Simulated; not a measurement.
The berkelium ion Bk4+, 93 electrons, occupied as [Xe] 4f14 5d10 5f8 6s1 6p6 (not the ground configuration). Method: scalar-relativistic Kohn-Sham, BLYP, spin-polarised, spherical densities, finite nucleus; open shells are filled with parallel spins first (spin-orbit coupling, left out, can overturn this in heavy ions); Fermi nuclear charge, rms radius 5.82 fm (estimated from 0.836 A^(1/3) + 0.57 fm); computed with a radial shooting solver on a logarithmic mesh with Libxc functionals.

Unscreened Slater integrals over Kohn-Sham orbitals (hartree). They are taken over the spin-up orbitals. Empty in this configuration: 6d.

| integral | value |
|---|---|
| F0(5f,5f) | 0.81269 |
| F2(5f,5f) | 0.40779 |
| F4(5f,5f) | 0.26726 |
| F6(5f,5f) | 0.19653 |
| F0(5f,6p) | 0.64619 |
| F2(5f,6p) | 0.28798 |
| G2(5f,6p) | 0.18359 |
| G4(5f,6p) | 0.13758 |
| F0(5f,6s) | 0.73733 |
| G3(5f,6s) | 0.23067 |
| F0(5f,5d) | 0.93660 |
| F2(5f,5d) | 0.45154 |
| F4(5f,5d) | 0.29296 |
| G1(5f,5d) | 0.54128 |
| G3(5f,5d) | 0.33540 |
| G5(5f,5d) | 0.23973 |
| F0(5f,6d) | 0.50230 |
| F2(5f,6d) | 0.17416 |
| F4(5f,6d) | 0.093970 |
| G1(5f,6d) | 0.089986 |
| G3(5f,6d) | 0.071918 |
| G5(5f,6d) | 0.055557 |
| F0(6p,6p) | 0.57188 |
| F2(6p,6p) | 0.31459 |
| F0(6p,6s) | 0.62134 |
| G1(6p,6s) | 0.38698 |
| F0(6p,5d) | 0.69459 |
| F2(6p,5d) | 0.23521 |
| G1(6p,5d) | 0.068080 |
| G3(6p,5d) | 0.065754 |
| F0(6p,6d) | 0.47028 |
| F2(6p,6d) | 0.23331 |
| G1(6p,6d) | 0.25863 |
| G3(6p,6d) | 0.16402 |
| F0(6s,6s) | 0.69406 |
| F0(6s,5d) | 0.81442 |
| G2(6s,5d) | 0.14158 |
| F0(6s,6d) | 0.49204 |
| G2(6s,6d) | 0.13078 |
| F0(5d,5d) | 1.1400 |
| F2(5d,5d) | 0.60376 |
| F4(5d,5d) | 0.41201 |
| F0(5d,6d) | 0.52409 |
| F2(5d,6d) | 0.12515 |
| F4(5d,6d) | 0.054958 |
| G0(5d,6d) | 0.022736 |
| G2(5d,6d) | 0.029763 |
| G4(5d,6d) | 0.025667 |
| F0(6d,6d) | 0.41461 |
| F2(6d,6d) | 0.22553 |
| F4(6d,6d) | 0.15273 |

Derived for the open shells (J is the average intra-shell exchange parameter used in DFT+U). 5f: F4/F2 = 0.655, F6/F2 = 0.482, J = (286 F2 + 195 F4 + 250 F6)/6435 = 0.03386 hartree.

Run time: the run behind this took 0.39 s of wall time on one thread (processor not recorded).
